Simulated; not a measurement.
Bk+, configuration [Rn] 5f9 7p1 (not the ground configuration).

Method: Dirac Kohn-Sham, LDA (Slater exchange, Perdew-Wang correlation), spin-unpolarised, spherical densities, point nucleus; open shells are shared between the two j in proportion to 2j + 1; computed with a radial shooting solver on a logarithmic mesh with Libxc functionals.

Energy parts (eV):
part                       energy
total                  -876556.65
kinetic                1111262.30
electron-nucleus      -2297569.95
Hartree                 323711.33
exchange-correlation    -13960.34

Orbitals (lengths in bohr, moments of r in powers of bohr; r(max) is where P^2 peaks):
orbital      occ.  eigenvalue (eV)    r(max)  small-component weight
1s1/2           2        -131922.1  0.007339                1.45e-01
2s1/2           2        -25151.39   0.04466                3.45e-02
2p1/2           2        -24288.78   0.03137                3.46e-02
2p3/2           4        -19291.42   0.04099                2.86e-02
3s1/2           2        -6459.648    0.1265                1.19e-02
3p1/2           2        -6068.592    0.1167                1.19e-02
3p3/2           4        -4901.074    0.1357                1.01e-02
3d3/2           4        -4296.746    0.1038                9.98e-03
3d5/2           6        -4067.507    0.1088                9.55e-03
4s1/2           2        -1700.083    0.2807                4.42e-03
4p1/2           2        -1521.555    0.2762                4.31e-03
4p3/2           4        -1208.817    0.3126                3.62e-03
4d3/2           4        -929.3131    0.2994                3.41e-03
4d5/2           6        -872.9852    0.3096                3.25e-03
4f5/2           6        -504.4387    0.2596                2.91e-03
4f7/2           8        -489.1099    0.2640                2.84e-03
5s1/2           2        -391.9738    0.5746                1.50e-03
5p1/2           2        -319.8523    0.5881                1.40e-03
5p3/2           4        -240.6721    0.6616                1.14e-03
5d3/2           4        -135.9452    0.7051                9.35e-04
5d5/2           6        -124.1921    0.7286                8.78e-04
6s1/2           2         -62.6064     1.213                3.60e-04
6p1/2           2         -41.5363     1.319                2.85e-04
6p3/2           4         -29.2761     1.533                2.03e-04
5f5/2     3.85714         -12.5526    0.8906                4.31e-04
5f7/2     5.14286         -11.0850    0.9096                4.06e-04
7p1/2    0.333333          -6.9465     3.818                3.06e-05
7p3/2    0.666667          -5.8221     4.484                2.38e-05

The highest occupied level is 7p3/2 at -5.822 eV. Summed over all electrons, <r^2> = 81.62 bohr^2, which gives a Langevin (diamagnetic) susceptibility term of -64.6 x 10^-6 cm^3/mol. The density falls to 0.001 e/bohr^3 at r = 4.71 bohr.

Time and hardware: the calculation behind this needed 0.28 s of wall time on one thread (processor not recorded).
